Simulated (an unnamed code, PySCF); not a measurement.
Input for the unnamed code:
Unnamed-code input:
```yaml
crystal:
  periodic: [false, false, false]
  atoms:
    - {symbol: C, position_ang: [1.49202579, 1.21349012, -0.64470143]}
    - {symbol: C, position_ang: [0.79342459, -0.05676484, -0.21146057]}
    - {symbol: C, position_ang: [1.32126196, -1.26917907, -0.93992452]}
    - {symbol: O, position_ang: [1.20805843, -0.24802578, 1.26640390]}
    - {symbol: B, position_ang: [0.08172798, 0.01706875, 1.77838249]}
    - {symbol: O, position_ang: [-1.08704255, 0.27329974, 1.36687474]}
    - {symbol: C, position_ang: [-0.80952369, 0.05340257, -0.13885228]}
    - {symbol: C, position_ang: [-1.54379516, -1.22430206, -0.48178847]}
    - {symbol: C, position_ang: [-1.40301144, 1.25210583, -0.83892589]}
    - {symbol: H, position_ang: [2.56542186, 1.08621440, -0.52444815]}
    - {symbol: H, position_ang: [1.18631217, 2.06958749, -0.04996221]}
    - {symbol: H, position_ang: [1.28877669, 1.41363096, -1.69324165]}
    - {symbol: H, position_ang: [0.93776721, -2.19915933, -0.53375553]}
    - {symbol: H, position_ang: [2.40548611, -1.28784483, -0.86298552]}
    - {symbol: H, position_ang: [1.05365341, -1.20402808, -1.99174852]}
    - {symbol: H, position_ang: [-2.60175074, -1.09380162, -0.26606015]}
    - {symbol: H, position_ang: [-1.43738874, -1.44466833, -1.54052334]}
    - {symbol: H, position_ang: [-1.18407259, -2.06911976, 0.09869495]}
    - {symbol: H, position_ang: [-0.98470160, 2.18935716, -0.48752644]}
    - {symbol: H, position_ang: [-1.23293681, 1.16658505, -1.90941809]}
    - {symbol: H, position_ang: [-2.47562624, 1.27319618, -0.66324802]}
basis:
  gaussian:
    orbitals: STO-3G
hamiltonian:
  xc: hf
total_charge: 1
accuracy: high
```

Task: Convert this to an input for PySCF.

Result: Several could match; the one computed here: 
```python
from pyscf import gto, scf

mol = gto.Mole()
mol.atom = '''
    C     1.49202579    1.21349012   -0.64470143
    C     0.79342459   -0.05676484   -0.21146057
    C     1.32126196   -1.26917907   -0.93992452
    O     1.20805843   -0.24802578    1.26640390
    B     0.08172798    0.01706875    1.77838249
    O    -1.08704255    0.27329974    1.36687474
    C    -0.80952369    0.05340257   -0.13885228
    C    -1.54379516   -1.22430206   -0.48178847
    C    -1.40301144    1.25210583   -0.83892589
    H     2.56542186    1.08621440   -0.52444815
    H     1.18631217    2.06958749   -0.04996221
    H     1.28877669    1.41363096   -1.69324165
    H     0.93776721   -2.19915933   -0.53375553
    H     2.40548611   -1.28784483   -0.86298552
    H     1.05365341   -1.20402808   -1.99174852
    H    -2.60175074   -1.09380162   -0.26606015
    H    -1.43738874   -1.44466833   -1.54052334
    H    -1.18407259   -2.06911976    0.09869495
    H    -0.98470160    2.18935716   -0.48752644
    H    -1.23293681    1.16658505   -1.90941809
    H    -2.47562624    1.27319618   -0.66324802
'''
mol.basis = 'sto-3g'
mol.charge = 1
mol.verbose = 4
mol.build()

mf = scf.RHF(mol)
mf.kernel()
```

Both were run: the unnamed code gave -403.372053 Eh and PySCF -403.372053 Eh, 0.000 mEh apart.
